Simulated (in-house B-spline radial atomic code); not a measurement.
RPA and G0W0 on CAM-B3LYP: Pa⁵⁺

Configuration [Xe] 4f14 5d10 6s2 6p6, mean-field start CAM-B3LYP. Computed with an all-electron radial atomic-structure program (B-spline basis): all electrons, scalar-relativistic (spin-free one-electron X2C), finite nucleus, each spin shell either full or empty, empty states to l = 9 with an (l + 1/2)⁻⁴ tail; G0W0 by contour deformation at full frequency.

Without the two-electron picture change, the correlation of inner shells comes somewhat too large for so heavy an element.

Spin-orbit coupling, left out, splits p levels strongly here.

Command:
```bash
python run_gw.py task.json out
```
Settings (radii: box in bohr, nucleus in fm):
```
Z                        91
electrons                86
configuration            [Xe] 4f14 5d10 6s2 6p6
hamiltonian              x2c
method                   camb3lyp
lmax                     9
rms_radius               5.69952
spin_polarised           False
box_radius               10.43
intervals                66
```

Run time, properties included: 9.9 s on 1 thread of Arm Neoverse N1, on a shared host.

Energies (hartree):

| term | value |
| --- | --- |
| mean-field total | -27212.23672 |
| Hartree-Fock functional on these orbitals | -27203.53266 |
| direct second order | -8.7047 |
| second-order exchange | 2.1441 |
| SOSEX correction | 2.0396 |

**Question.** What is the RPA correlation energy, and what remains with SOSEX?

**Answer.** RPA gives -7.7779 hartree (-2.46 eV per electron); RPA + SOSEX gives -5.7383, and the second-order doubles -6.5606 hartree (no singles). SOSEX takes back 26 % of the RPA value.

Quasi-particle levels (eV):

```
level  occupied  mean field  Σx - vxc     Σc  QP weight    G0W0
   6p       yes      -73.38     -2.55      ?          ?       ?
   5f        no      -48.79      7.71  -4.21      0.952  -45.29
```

G0W0 = mean field + (Σx - vxc) + Σc, with Σc (partial-wave tail included) taken at the quasi-particle energy. Only the outer levels were computed. Levels of low weight are left out.

**Question.** Where does G0W0 put 6p?

**Answer.** At -77.00 eV, with Σc = -1.07 eV and a quasi-particle weight of 0.955. The tabulated removal energy is 72 ± 2 eV (NIST, tabulated theory); the calculation leaves out spin-orbit coupling, Breit and QED terms, and what these don't explain is the method's own error.
